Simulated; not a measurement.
The same molecule with X = B, Al, In. PBE0-D4/def2-TZVP geometries, multiplicity 1. Each molecule was computed in one conformer, which needn't be the lowest.

Elements past krypton have def2 core potentials.

| X | molecule | mean X–F bond length / Å | mean X–O bond length / Å | HOMO energy (ωB97M-V/def2-TZVPP) / eV | HOMO–LUMO gap (PBE/def2-TZVPP) / eV | LUMO energy (B3LYP/def2-TZVPP) / eV |
| --- | --- | --- | --- | --- | --- | --- |
| B | `CCOB(F)F` | 1.325 | 1.338 | -11.70 | 7.74 | 0.45 |
| Al | `CC[O][Al]([F])[F]` | 1.637 | 1.662 | -10.99 | 5.30 | -1.21 |

(1) Give the row for X = In, `CC[O][In]([F])[F]`. (Best estimate.)

Answers

(1) Computed: 
| X | molecule | mean X–F bond length / Å | mean X–O bond length / Å | HOMO energy (ωB97M-V/def2-TZVPP) / eV | HOMO–LUMO gap (PBE/def2-TZVPP) / eV | LUMO energy (B3LYP/def2-TZVPP) / eV |
| --- | --- | --- | --- | --- | --- | --- |
| In | `CC[O][In]([F])[F]` | 1.932 | 1.956 | -10.82 | 3.34 | -3.01 |

From B to In the mean X–F bond length rises at each step, by 0.607 Å in all; the mean X–O bond length rises at each step, by 0.618 Å in all; the HOMO energy (ωB97M-V/def2-TZVPP) rises at each step, by 0.88 eV in all; the HOMO–LUMO gap (PBE/def2-TZVPP) falls at each step, by 4.40 eV in all; the LUMO energy (B3LYP/def2-TZVPP) falls at each step, by 3.46 eV in all. Bonds lengthen as the atom grows down the group.

B3LYP here is the variant with VWN-RPA as its local correlation; programs differ in this.

Positive LUMOs are unbound, so they and the gaps depend on the basis.

Wall-clock times of runs on species here (11 atoms): PBE0-D4/def2-TZVPP single point (3 runs), 2.5 to 4.5 s each; B97M-V/def2-TZVPP single point (3 runs), 8.5 to 15 s each; wB97M-V/def2-TZVPP single point (3 runs), 10 to 17 s each; PBE0-D4/def2-TZVP relaxation (3 runs), 42 to 71 s each; PBE0-D4/def2-TZVP vibrational analysis (3 runs), 2.4 to 4.2 min each. They ran on 4 threads of Arm Neoverse N1 or Arm Neoverse V2. The hosts were shared, so the times are rough. The program was a development build.
